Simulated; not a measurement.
Polarisabilities and homonuclear dispersion coefficients (atomic units). Method: scalar-relativistic Kohn-Sham, LDA (Slater exchange, Perdew-Wang correlation), spin-unpolarised, spherical densities, finite nucleus; Fermi nuclear charge, rms radius of each element as measured or else 0.836 A^(1/3) + 0.57 fm; computed with a radial shooting solver on a logarithmic mesh with Libxc functionals. Response by self-consistent Sternheimer equations with the Hartree and adiabatic LDA kernel, the relativistic mass of each level held fixed and spin-orbit coupling left out. For heavy and open-shell atoms this level of theory can miss by tens of per cent. "Uncoupled" leaves out the induced potential. Quadrupole and octupole values are given only where no p, d or f shell is open.

species  configuration  alpha1 (bohr^3)  alpha1, uncoupled  alpha2 (bohr^5)  alpha3 (bohr^7)     C6     C8  recommended alpha1
In+      [Kr] 4d10 5s2            22.77              43.79            119.2             1192  155.4   4657                   -
P+        [Ne] 3s2 3p2            14.71              23.81                -                -  76.26      -                   -
Be            [He] 2s2            43.78              80.52            369.7             5891  263.7  13540      37.74 +/- 0.03
Md+      [Rn] 5f13 7s1            42.96              71.42                -                -  360.0      -                   -
Cr        [Ar] 3d5 4s1            75.28              127.3                -                -  640.2      -           83 +/- 12

Recommended values: Schwerdtfeger and Nagle, table of static dipole polarisabilities (2023 update), measured or computed.

Beside tabulated values, note that spin-unpolarised runs miss the spin-polarisation part of the exchange energy of open shells.

Timing: 5 timed runs behind this took 0.07 to 0.89 s of wall time each (median 0.31 s), on one thread (processor not recorded).
